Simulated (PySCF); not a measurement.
# A small calculation by hand: oscillator strength and radiative lifetime

B(H)3(OH2) (BH₅O), SMILES B.O (of its parts, which are bonded in the computed structure), neutral, multiplicity 1.

The structure is a stationary point at B3LYP-D3(BJ)/def2-TZVP.

TDDFT-PBE0/def2-TZVPD run with PySCF 2.14.0 puts the first singlet state with f over 0.02 at 8.06 eV (vertical), with the transition dipole (-0.008, 0.562, 0.000) in atomic units.

Q: Find the oscillator strength, the wavelength and the radiative lifetime that this transition would have in vacuum if emission retraced absorption.

A: 
|μ|² = 0.3159 au, so |μ| = 1.43 D. ΔE = 8.06/27.211 = 0.2962 hartree. f = (2/3) ΔE |μ|² = 0.062 (the program prints 0.062).
λ = 1239.84/8.06 = 154 nm; ν = 65008 cm⁻¹.
Einstein's coefficient A = 0.6670 ν² f s⁻¹ (ν in cm⁻¹) = 1.8e8 s⁻¹, so τ = 1/A = 5.7 ns. This state is S4; the lower singlets have f = 0.002, 0.006, 0.000. The figure is the radiative limit of this one transition; relaxation, internal conversion, crossing to triplets and a medium change what is measured.
